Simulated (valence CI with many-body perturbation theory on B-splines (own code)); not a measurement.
## Level structure of Ac LXVII

Level of theory: configuration interaction combined with many-body perturbation theory (CI+MBPT): five valence electrons over a frozen Dirac-Fock core [Ar], radial functions for each j: 7 s, 7 p, 8 d, 6 f, 4 g, 1 h, with the one-electron correlation potential Σ1, the two-electron term Σ2, the three-electron term Σ3, Breit, model QED; selected CI, second order for the rest (own B-spline code, finite nucleus).

The last digits are not significant, and no measured levels were compared; by estimate large intervals hold to a few tenths of a per cent, small ones and those within an open d or f shell to about a per cent. The list stops below the first excitations out of the core. Only levels of the ground parity were solved; by the run's estimate the other parity begins above the list, which can be wrong where configurations are misplaced.

Levels 1 to 10 of 10, with energies above the lowest level, (3d3/2^4 3d5/2) J=5/2. "Leading %" is the weight of the configuration and term that name the level; weights of strongly mixed levels are sums over their largest components and can fall short. In the jj column 3d3/2^4 stands for four electrons in 3d with j = 3/2. Lifetimes count E1, E2, E3, M1 and M2 decay at the calculated energies, and are blank where another channel may lead or the interval is too uncertain; long ones can be off by a factor of two.

```tsv
No.	Configuration	Term	J	E (eV)	Leading %	Leading jj	Second component	Lifetime
1	3d5	2D	5/2	0.00	28	3d3/2^4 3d5/2 (99 %)	22 % 3d5 4P	
2	3d5	6S	5/2	154.66	30	3d3/2^3 3d5/2^2 (99 %)	24 % 3d5 4P	17.6 ns
3	3d5	4G	7/2	168.19	30	3d3/2^3 3d5/2^2 (100 %)	27 % 3d5 2F	41.5 ns
4	3d5	2H	11/2	168.72	47	3d3/2^3 3d5/2^2 (100 %)	28 % 3d5 4G	
5	3d5	4D	3/2	171.49	37	3d3/2^3 3d5/2^2 (100 %)	26 % 3d5 4P	19.3 ns
6	3d5	2G	9/2	177.01	37	3d3/2^3 3d5/2^2 (99 %)	23 % 3d5 4F	81.5 μs
7	3d5	2D	5/2	182.74	41	3d3/2^3 3d5/2^2 (99 %)	22 % 3d5 2F	2.06 μs
8	3d5	2F	7/2	187.82	39	3d3/2^3 3d5/2^2 (100 %)	37 % 3d5 2G	636 ns
9	3d5	2S	1/2	189.77	36	3d3/2^3 3d5/2^2 (98 %)	33 % 3d5 4P	12.8 μs
10	3d5	2D	3/2	212.97	67	3d3/2^3 3d5/2^2 (98 %)	15 % 3d5 4F	364 ns
```

The ionisation energy to 3d4 3P_0 of the next ion comes out as 7597.6 eV (NIST: 7600 ± 40 eV (theoretical)). All 10 levels together are meant to be complete up to 321.10 eV.

The calculation behind this took 90 s of wall time on one thread of Intel Xeon Platinum 8488C (Sapphire Rapids). The host was shared with other jobs, which can slow a run.
